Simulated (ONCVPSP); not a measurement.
## Pseudopotential generation for Th: ONCV, LDA (Perdew-Wang 92), scalar-relativistic.

ONCVPSP 4.0.1 was run on this input:

```
# ATOM AND REFERENCE CONFIGURATION
# atsym  z   nc   nv     iexc    psfile
  Th 90.00   13    4  -001012      upf
#
#   n    l    f
    1    0    2.00
    2    0    2.00
    2    1    6.00
    3    0    2.00
    3    1    6.00
    3    2   10.00
    4    0    2.00
    4    1    6.00
    4    2   10.00
    4    3   14.00
    5    0    2.00
    5    1    6.00
    5    2   10.00
    6    0    2.00
    6    1    6.00
    6    2    2.00
    7    0    1.00
#
# PSEUDOPOTENTIAL AND OPTIMIZATION
# lmax
    3
#
#   l,   rc,      ep,       ncon, nbas, qcut
    0    2.20    0.00    3    6    4.50
    1    2.10    0.00    4    7    3.80
    2    2.70    0.00    4    7    4.00
    3    2.35    0.31    4    7    4.20
#
# LOCAL POTENTIAL
# lloc, lpopt,  rc(5),   dvloc0
    4    5    1.75    0.00
#
# VANDERBILT-KLEINMAN-BYLANDER PROJECTORs
# l, nproj, debl
    0    2    0.50
    1    2    1.70
    2    2    3.90
    3    3    1.70
#
# MODEL CORE CHARGE
# icmod, fcfact, rcfact
    0    0.00    0.00
#
# LOG DERIVATIVE ANALYSIS
# epsh1, epsh2, depsh
   -3.00    5.00    0.02
#
# OUTPUT GRID
# rlmax, drl
    6.00    0.01
#
# TEST CONFIGURATIONS
# ncnf
    4
# nvcnf
#   n    l    f
    4
    6    0    2.00
    6    1    6.00
    6    2    2.00
    7    0    2.00
#
    4
    6    0    2.00
    6    1    6.00
    6    2    2.00
    7    0    0.00
#
    4
    6    0    2.00
    6    1    6.00
    6    2    1.00
    7    0    0.00
#
    5
    6    0    2.00
    6    1    6.00
    6    2    2.00
    7    0    1.00
    7    1    1.00
#
```

Command:

```bash
oncvpsp.x < Th.dat > Th.out
```

Resulting log (shortened: citation, most of the input echo, consistency checks and plot data are left out):

```
ONCVPSP  (Optimized Norm-Conservinng Vanderbilt PSeudopotential)
scalar-relativistic version 4.0.1

#   n    l    f        energy (Ha)
    1    0    2.00    -4.0419680E+03
    2    0    2.00    -7.4974453E+02
    2    1    6.00    -6.2739273E+02
    3    0    2.00    -1.8806612E+02
    3    1    6.00    -1.5392717E+02
    3    2   10.00    -1.2334334E+02
    4    0    2.00    -4.7421266E+01
    4    1    6.00    -3.6262929E+01
    4    2   10.00    -2.4714656E+01
    4    3   14.00    -1.2341649E+01
    5    0    2.00    -1.0637682E+01
    5    1    6.00    -7.2267554E+00
    5    2   10.00    -3.5671822E+00
    6    0    2.00    -1.9198415E+00
    6    1    6.00    -1.0848600E+00
    6    2    2.00    -3.2446354E-01
    7    0    1.00    -3.5685952E-01

Reference configufation results
  iterations    25
  all-electron total energy (Ha)   -2.64339951D+04

Begin loop to  construct optimized pseudo wave functions
and semi-local pseudopoentials for all angular momenta

Calculating optimized projector #   1

 for l=   0

    Fraction of norm inside rc  0.909352
    Optimizing pswf for qcut=   4.50 a_B^-1,  ecut=  10.14 Ha
    Residual kinetic energy error=  1.01D-04 Ha

    Energy error per electron        Cutoff
         Ha          eV             Ha
         0.01000     0.27211        6.35
         0.00100     0.02721        8.34
         0.00010     0.00272       10.18
         0.00001     0.00027       30.15

Calculating optimized projector #   2

 for l=   0

    Fraction of norm inside rc  0.073744
    Optimizing pswf for qcut=   4.50 a_B^-1,  ecut=  10.14 Ha
    Residual kinetic energy error=  1.04D-04 Ha

    Energy error per electron        Cutoff
         Ha          eV             Ha
         0.01000     0.27211        5.57
         0.00100     0.02721        8.22
         0.00010     0.00272       10.25
         0.00001     0.00027       22.69

   Wellstate for l =  1  n =  8
     eigenvalue =   0.6151
     asymptotic potential =   1.1151
     half-point radius =  5.4668

Calculating optimized projector #   1

 for l=   1

    Fraction of norm inside rc  0.681582
    Optimizing pswf for qcut=   3.81 a_B^-1,  ecut=   7.24 Ha
    Residual kinetic energy error=  6.45D-03 Ha

    Energy error per electron        Cutoff
         Ha          eV             Ha
         0.01000     0.27211        6.22
         0.00100     0.02721       25.91
         0.00010     0.00272       33.43
         0.00001     0.00027       44.89

Calculating optimized projector #   2

 for l=   1

    Fraction of norm inside rc  0.071308
    Optimizing pswf for qcut=   3.81 a_B^-1,  ecut=   7.24 Ha
    Residual kinetic energy error=  4.73D-03 Ha

    Energy error per electron        Cutoff
         Ha          eV             Ha
         0.01000     0.27211        4.33
         0.00100     0.02721       10.87
         0.00010     0.00272       28.99
         0.00001     0.00027       36.20

   Wellstate for l =  2  n =  9
     eigenvalue =   3.5755
     asymptotic potential =   4.0755
     half-point radius =  4.2857

Calculating optimized projector #   1

 for l=   2

    Fraction of norm inside rc  0.476533
    Optimizing pswf for qcut=   4.00 a_B^-1,  ecut=   8.00 Ha
    Residual kinetic energy error=  2.90D-05 Ha

    Energy error per electron        Cutoff
         Ha          eV             Ha
         0.01000     0.27211        3.21
         0.00100     0.02721        4.28
         0.00010     0.00272        5.63
         0.00001     0.00027       16.25

Calculating optimized projector #   2

 for l=   2

    Fraction of norm inside rc  0.171673
    Optimizing pswf for qcut=   4.00 a_B^-1,  ecut=   8.00 Ha
    Residual kinetic energy error=  8.03D-03 Ha

    Energy error per electron        Cutoff
         Ha          eV             Ha
         0.01000     0.27211        7.69
         0.00100     0.02721       16.13
         0.00010     0.00272       30.60
         0.00001     0.00027       34.89

WARNING wellstate: localized bound state found for n= 5 l= 3
WARNING this state with energy -0.36858282
WARNING will be used for the first projector

   Wellstate for l =  3  n =  7
     eigenvalue =   1.3314
     asymptotic potential =   1.8314
     half-point radius =  4.4919

   Wellstate for l =  3  n =  8
     eigenvalue =   3.0314
     asymptotic potential =   3.5314
     half-point radius =  4.1533

Calculating optimized projector #   1

 for l=   3

    Fraction of norm inside rc  0.865108
    Optimizing pswf for qcut=   4.20 a_B^-1,  ecut=   8.81 Ha
    Residual kinetic energy error=  2.43D-01 Ha

    Energy error per electron        Cutoff
         Ha          eV             Ha
         0.01000     0.27211       32.81
         0.00100     0.02721       38.56
         0.00010     0.00272       52.61
         0.00001     0.00027       81.97

Calculating optimized projector #   2

 for l=   3

    Fraction of norm inside rc  0.182873
    Optimizing pswf for qcut=   4.20 a_B^-1,  ecut=   8.81 Ha
    Residual kinetic energy error=  3.43D-01 Ha

    Energy error per electron        Cutoff
         Ha          eV             Ha
         0.01000     0.27211       22.77
         0.00100     0.02721       42.13
         0.00010     0.00272       48.20
         0.00001     0.00027       53.72

Calculating optimized projector #   3

 for l=   3

    Fraction of norm inside rc  0.171658
    Optimizing pswf for qcut=   4.20 a_B^-1,  ecut=   8.81 Ha
    Residual kinetic energy error=  8.51D-01 Ha

    Energy error per electron        Cutoff
         Ha          eV             Ha
         0.01000     0.27211       19.64
         0.00100     0.02721       57.53
         0.00010     0.00272       65.15
         0.00001     0.00027       82.89

Construct Vanderbilt / Kleinmman-Bylander projectors

B matrix Hermiticity error, ll=   0
   1   2    1.6707E-04

  Orthonormal projector coefficients  7.0835E+00  1.1248E+00

B matrix Hermiticity error, ll=   1
   1   2   -1.5774E-04

  Orthonormal projector coefficients  6.3906E+00  1.5057E+00

B matrix Hermiticity error, ll=   2
   1   2    1.8243E-04

  Orthonormal projector coefficients  4.4228E+00  7.2114E-01

B matrix Hermiticity error, ll=   3
   1   2   -1.9788E-04
   1   3    3.2095E-04
   2   3    1.4704E-04

  Orthonormal projector coefficients -1.6544E+02 -3.7382E+00 -3.2471E+00

Pseudoatom total energy  -35.679917

Diagnostic tests using Vanderbilt-Kleinman-Bylander pseudopotentials
  1 or more projectors used as specified by nproj input data

   l    rcore       rmatch      e in        delta e   norm test  slope test

   0   2.2048342   2.2717778  -1.9198415   0.0000283   1.0001483   1.0001627
   0   2.2048342   2.2717778  -0.3568595   0.0000025   1.0000370   1.0000372

   1   2.1018034   2.1656188  -1.0848600  -0.0000044   1.0000867   1.0000995
   1   2.1018034   2.1656188   0.6151400   0.0000055   1.0003337   1.0003337

   2   2.7021365   2.7841793  -0.3244635   0.0000003   1.0000192   1.0000240
   2   2.7021365   2.7841793   3.5755365   0.0000295   1.0002086   1.0002086

   3   2.3547984   2.4262952  -0.3685828  -0.0000028   1.0001080   1.0001056
   3   2.3547984   2.4262952   1.3314172   0.0000274   1.0002242   1.0002242
   3   2.3547984   2.4262952   3.0314172   0.0000058   1.0002804   1.0002804

 Testing for bound ghosts
   n   l    E NL Schr. Eq   E Basis Diag.   E Cutoff

   1   0       -1.919813       -1.919829     26.41
   2   0       -0.356857       -0.338184     26.41

   2   1       -1.084864       -1.084816     50.36

   3   2       -0.324463       -0.323595     35.26

       3                     -130.254041     70.22  WARNING - GHOST(-)
   4   3       -0.368586       -0.368412     70.22

 Testing for highly-localized positive-energy ghosts
       l    <radius>/rc     E Basis Diag.   E Cutoff

       0        0.260377        0.853644     26.41  WARNING - GHOST(+)

       1        0.775789        4.199235     50.36  WARNING - GHOST(+)

       3        0.417737       29.231158     70.22  WARNING - GHOST(+)

Test configuration 0

   n   l     f        eae           eps        diff
   1   0  2.0000-4041.96795359
   2   0  2.0000 -749.74453424
   2   1  6.0000 -627.39272946
   3   0  2.0000 -188.06611678
   3   1  6.0000 -153.92716684
   3   2 10.0000 -123.34333997
   4   0  2.0000  -47.42126630
   4   1  6.0000  -36.26292909
   4   2 10.0000  -24.71465612
   4   3 14.0000  -12.34164937
   5   0  2.0000  -10.63768150
   5   1  6.0000   -7.22675541
   5   2 10.0000   -3.56718222
   6   0  2.0000   -1.91984152   -1.91981325    2.83D-05
   6   1  6.0000   -1.08485997   -1.08486438   -4.41D-06
   6   2  2.0000   -0.32446354   -0.32446325    2.87D-07
   7   0  1.0000   -0.35685952   -0.35685701    2.52D-06

    Total energies and differences
      AE_ref= -2.64339951D+04  AE_tst= -2.64339951D+04  dif=  0.00D+00
      PS_ref= -3.56799171D+01  PS_tst= -3.56799171D+01  dif=  0.00D+00
      PSP excitation error=  0.00D+00

Test configuration 1

   n   l     f        eae           eps        diff
   1   0  2.0000-4041.74244746
   2   0  2.0000 -749.51981930
   2   1  6.0000 -627.16801338
   3   0  2.0000 -187.84132150
   3   1  6.0000 -153.70237227
   3   2 10.0000 -123.11860242
   4   0  2.0000  -47.19645712
   4   1  6.0000  -36.03813182
   4   2 10.0000  -24.48988298
   4   3 14.0000  -12.11687405
   5   0  2.0000  -10.41316956
   5   1  6.0000   -7.00235313
   5   2 10.0000   -3.34303967
   6   0  2.0000   -1.69671610   -1.69602506    6.91D-04
   6   1  6.0000   -0.86283675   -0.86265859    1.78D-04
   6   2  2.0000   -0.11784541   -0.11792144   -7.60D-05
   7   0  2.0000   -0.16785143   -0.16781013    4.13D-05

    Total energies and differences
      AE_ref= -2.64339951D+04  AE_tst= -2.64342556D+04  dif= -2.60D-01
      PS_ref= -3.56799171D+01  PS_tst= -3.59404649D+01  dif= -2.61D-01
      PSP excitation error=  5.67D-05

Test configuration 2

   n   l     f        eae           eps        diff
   1   0  2.0000-4042.22747382
   2   0  2.0000 -750.00301439
   2   1  6.0000 -627.65120642
   3   0  2.0000 -188.32462215
   3   1  6.0000 -154.18566755
   3   2 10.0000 -123.60178072
   4   0  2.0000  -47.67968565
   4   1  6.0000  -36.52131682
   4   2 10.0000  -24.97300284
   4   3 14.0000  -12.59999370
   5   0  2.0000  -10.89541075
   5   1  6.0000   -7.48424356
   5   2 10.0000   -3.82415528
   6   0  2.0000   -2.17438738   -2.17527496   -8.88D-04
   6   1  6.0000   -1.33661695   -1.33688171   -2.65D-04
   6   2  2.0000   -0.55503339   -0.55492492    1.08D-04

    Total energies and differences
      AE_ref= -2.64339951D+04  AE_tst= -2.64335367D+04  dif=  4.58D-01
      PS_ref= -3.56799171D+01  PS_tst= -3.52213331D+01  dif=  4.59D-01
      PSP excitation error= -1.72D-04

Test configuration 3

   n   l     f        eae           eps        diff
   1   0  2.0000-4042.58398321
   2   0  2.0000 -750.36120255
   2   1  6.0000 -628.00933959
   3   0  2.0000 -188.68194417
   3   1  6.0000 -154.54295525
   3   2 10.0000 -123.95932469
   4   0  2.0000  -48.03603913
   4   1  6.0000  -36.87754808
   4   2 10.0000  -25.32919858
   4   3 14.0000  -12.95613666
   5   0  2.0000  -11.24960643
   5   1  6.0000   -7.83774873
   5   2 10.0000   -4.17650517
   6   0  2.0000   -2.51837814   -2.51797380    4.04D-04
   6   1  6.0000   -1.66975942   -1.66935556    4.04D-04
   6   2  1.0000   -0.84796123   -0.84770071    2.61D-04

    Total energies and differences
      AE_ref= -2.64339951D+04  AE_tst= -2.64328375D+04  dif=  1.16D+00
      PS_ref= -3.56799171D+01  PS_tst= -3.45223398D+01  dif=  1.16D+00
      PSP excitation error= -6.06D-05

Test configuration 4

   n   l     f        eae           eps        diff
   1   0  2.0000-4041.79205903
   2   0  2.0000 -749.56912757
   2   1  6.0000 -627.21728975
   3   0  2.0000 -187.89077761
   3   1  6.0000 -153.75182385
   3   2 10.0000 -123.16802571
   4   0  2.0000  -47.24596094
   4   1  6.0000  -36.08762854
   4   2 10.0000  -24.53936804
   4   3 14.0000  -12.16636381
   5   0  2.0000  -10.46251075
   5   1  6.0000   -7.05161982
   5   2 10.0000   -3.39214494
   6   0  2.0000   -1.74523646   -1.74503235    2.04D-04
   6   1  6.0000   -0.91031383   -0.91027237    4.15D-05
   6   2  2.0000   -0.15598900   -0.15600643   -1.74D-05
   7   0  1.0000   -0.19803222   -0.19801159    2.06D-05
   7   1  1.0000   -0.07196357   -0.07196596   -2.39D-06

    Total energies and differences
      AE_ref= -2.64339951D+04  AE_tst= -2.64341334D+04  dif= -1.38D-01
      PS_ref= -3.56799171D+01  PS_tst= -3.58182995D+01  dif= -1.38D-01
      PSP excitation error=  7.27D-05
```

Note: ghosts flagged at negative energy: f at -3544.4 eV; GHOST(+) flagged for s at 23.2 eV, p at 114.3 eV. A true bound ghost makes a file unfit for plane-wave use.

The run took about 4.3 s on one core of a shared server CPU.
